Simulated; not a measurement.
Ionisation of the nobelium ion No35+, [Kr] 4d10 4f14 5s2 5p5, to [Kr] 4d10 4f14 5s2 5p4 as the strength of local exchange is varied. All-electron calculation, scalar-relativistic Kohn-Sham, Slater X-alpha exchange (alpha = 2/3 is LDA exchange), no correlation, spin-polarised, spherical densities, finite nucleus; open shells are filled with parallel spins first (spin-orbit coupling, left out, can overturn this in heavy ions); Fermi nuclear charge, rms radius 5.9 fm (estimated from 0.836 A^(1/3) + 0.57 fm). Program: a radial shooting solver on a logarithmic mesh with Libxc functionals.

\begin{tabular}{lrrrrr}
alpha & E(No35+) (hartree) & exchange (hartree) & IE (eV) & -e of the level emptied (eV) & <r> of it (bohr) \\ \hline
0.667 & -35947.0588 & -498.7978 & 1291.5 & 1273.1 (5p) & 0.5617 \\
0.84 & -36078.0576 & -630.1317 & 1306.0 & 1287.9 (5p) & 0.5581 \\
0.874 & -36103.8513 & -656.0380 & 1308.9 & 1290.8 (5p) & 0.5574 \\
0.909 & -36130.4202 & -682.7389 & 1311.8 & 1293.8 (5p) & 0.5567 \\
1.049 & -36236.8642 & -789.8736 & 1323.7 & 1305.9 (5p) & 0.5538 \\
\end{tabular}

NIST Atomic Spectra Database: 1260 +/- 60 eV (theoretical). The central value is not met in this range of alpha. Open shells are spherical and high-spin; term and fine-structure splittings are not resolved. Spin-orbit splitting is averaged out at the scalar-relativistic level.

Cost: 10 timed runs behind this took 0.29 to 0.31 s of wall time each (median 0.3 s), on one thread (processor not recorded).
